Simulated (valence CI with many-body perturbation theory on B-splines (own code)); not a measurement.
The numbers below are computed, except where a source is named.
# Level structure of Lv LXXV

Method: configuration interaction combined with many-body perturbation theory (CI+MBPT): six valence electrons over a frozen Dirac-Fock core [Kr], a basis of 7 s, 7 p, 8 d, 6 f, 4 g, 1 h functions for each j, with the one-electron correlation potential Σ1, the two-electron term Σ2, the three-electron term Σ3, Breit, model QED; selected CI, second order for the rest, scaled by the run's own slope (own B-spline code, finite nucleus).

No measured spectrum was set against this ion. As an estimate, large intervals hold to a few tenths of a per cent, small ones and those within an open d or f shell to about a per cent. Among the levels kept, up to 480 cm⁻¹ of a level comes from second order outside the variational space, and about a tenth of that is noise between levels of different J, which matters for small intervals. The list stops below the first excitations out of the core. Only levels of the ground parity were solved; by the run's estimate the other parity begins above the list, which can be wrong where configurations are misplaced. The start configuration was taken from a lighter ion of the sequence.

Levels 1 to 15 of 15, with energies above the lowest level, (4d3/2^4 4d5/2^2) J=4. "Leading %" is the weight of the configuration and term that name the level; weights of strongly mixed levels are sums over their largest components and can fall short, and the name can then belong to a minority configuration. In the jj column 3d3/2^4 stands for four electrons in 3d with j = 3/2.

```
No.  Configuration  Term  J  E (cm⁻¹)  Leading %      g               Leading jj
  1            4d⁶    ³F  4         0         43  1.199  4d3/2^4 4d5/2^2 (100 %)
  2            4d⁶    ³P  2     47782         34  1.208   4d3/2^4 4d5/2^2 (99 %)
  3            4d⁶    ³P  0    169970         60          4d3/2^4 4d5/2^2 (99 %)
  4            4d⁶    ⁵D  3   1451300         51  1.290   4d3/2^3 4d5/2^3 (99 %)
  5            4d⁶    ⁵D  4   1452000         47  1.184   4d3/2^3 4d5/2^3 (99 %)
  6            4d⁶    ⁵D  1   1481100         38  1.181   4d3/2^3 4d5/2^3 (99 %)
  7            4d⁶    ³G  5   1500500         63  1.125  4d3/2^3 4d5/2^3 (100 %)
  8            4d⁶    ³H  6   1503200         62  1.089  4d3/2^3 4d5/2^3 (100 %)
  9            4d⁶    ³F  2   1542900         46  1.013   4d3/2^3 4d5/2^3 (99 %)
 10            4d⁶    ³D  3   1553300         35  1.068  4d3/2^3 4d5/2^3 (100 %)
 11            4d⁶    ³P  0   1596500         49          4d3/2^3 4d5/2^3 (99 %)
 12            4d⁶    ³P  1   1637000         77  1.303   4d3/2^3 4d5/2^3 (99 %)
 13            4d⁶    ¹G  4   1639100         52  1.048   4d3/2^3 4d5/2^3 (99 %)
 14            4d⁶    ³F  3   1643700         59  1.051  4d3/2^3 4d5/2^3 (100 %)
 15            4d⁶    ¹D  2   1648600         33  1.114   4d3/2^3 4d5/2^3 (99 %)
```

The ionisation energy to 4d⁵ ²D5/2 of the next ion comes out as 5792 eV. All 15 levels together are meant to be complete up to 2184900 cm⁻¹.

Cost: the calculation behind this took 13 min of wall time on one thread of Intel Xeon at 2.3 GHz. The host was shared with other jobs.
